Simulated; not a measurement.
Reaction (redistribution): `[CH3][SnH2][Cl]` + `[SiH3][O][Al]([Cl])[Cl]` → `[Cl][SnH2][Cl]` + `[CH3][Al]([Cl])[O][SiH3]`

Calculated with an electronic-structure code (gas phase, PBE0-D4/def2-TZVP geometries, no zero-point term in ΔE). CCSD(T)/CBS is the MP2 limit (def2-TZVPP, def2-QZVPP) plus CCSD(T) − MP2 in def2-TZVPP, frozen cores. Functionals use def2-TZVPP. Elements past krypton have def2 core potentials. For Sn outer-core shells are correlated without core-valence functions, which leaves a few kJ/mol of doubt a bond. Each species was taken in one conformer, which may not be the lowest.

```csv
species,PBE-D4 energy (Eh)
`[CH3][SnH2][Cl]`,-715.42434
`[SiH3][O][Al]([Cl])[Cl]`,-1528.92639
`[Cl][SnH2][Cl]`,-1135.62687
`[CH3][Al]([Cl])[O][SiH3]`,-1108.70866
```

Question: Work out ΔE.

Answer: ΔE = (-1135.62687) + (-1108.70866) − (-715.42434) − (-1528.92639) = 0.01520 Eh = +0.41 eV. CCSD(T)/CBS gives +0.54 eV.

Largest T1 diagnostic among the species: 0.011.

Leaving LDA and LC-ωPBE aside and taking each functional with its dispersion term where it has one, the values, not all of them listed here, spread over 0.12 eV, from PBE-D4 to PBE-QIDH. In def2-TZVPP, CCSD(T) changes the Hartree–Fock value by +0.05 eV (the triples alone add −0.01 eV) and MP2 changes it by +0.08 eV. From PBE to PBE0 (25 % exact exchange), in def2-TZVPP and without D4, ΔE moves by +0.05 eV.

Wall times of runs on species here (5 to 11 atoms): PBE-D4/def2-TZVPP single point (4 runs), 1.6 to 3.4 s each on 2 to 4 threads; PBE0-D4/def2-TZVP vibrational analysis (4 runs), 22 s to 3.7 min each on 2 to 4 threads, plus one NVIDIA H100 GPU for one of the runs. The processor was AMD EPYC 7R13 (where recorded). Some hosts and some GPUs were shared with other jobs. The program was a development build.
